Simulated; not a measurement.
Reaction (formal exchange of groups at the Si–O bond): `C[SiH](O)O[SiH3]` + `[AlH3]` → `C[SiH]([AlH2])O[SiH3]` + H₂O

Program: an electronic-structure code. Geometries: PBE0-D4/def2-TZVP. ΔE: electronic, gas phase. CCSD(T)/CBS adds triple-zeta CCSD(T) − MP2 to the extrapolated MP2 energy (def2 sets, frozen cores). This one scheme is used for every species. DFT in def2-TZVPP. Each species was taken in one conformer, which may not be the lowest.

```tsv
level	ΔE (kcal/mol)
ωB97M-V	32.5
PBE	25.6
r2SCAN	30.6
HF/CBS(def2)	36.4
```

(1) What does CCSD(T)/CBS give? (Estimate.)

Largest T1 diagnostic among the species: 0.011.

Results:

(1) Computed: +29.9 kcal/mol. The listed levels differ from it by 2.6, -4.3, 0.7, 6.5 kcal/mol.

The D4 term adds −0.8 kcal/mol with B3LYP and −0.5 kcal/mol with PBE0; it sums over pairs of atoms, weighted by their polarisabilities, and B3LYP, whose exchange is more repulsive, gets the larger term. In def2-TZVPP, CCSD(T) changes the Hartree–Fock value by −5.6 kcal/mol (the triples alone add −0.7 kcal/mol) and MP2 changes it by −3.8 kcal/mol.

B3LYP here is the variant with VWN-RPA as its local correlation; programs differ in this.

CCSD(T)/CBS has its own doubt, a few kJ/mol and more with outer-core shells, so smaller differences from it don't rank the levels.

Wall-clock times of runs on species here (3 to 14 atoms): B97M-V/def2-TZVPP single point (3 runs), 0.55 to 12 s each; CCSD(T)/def2-TZVPP single point (4 runs), 0.3 s to 13 min each. They ran on 2 to 4 threads of Arm Neoverse V1 or Arm Neoverse V2 (where recorded). Some hosts were shared, so the times are rough. The program was a development build.
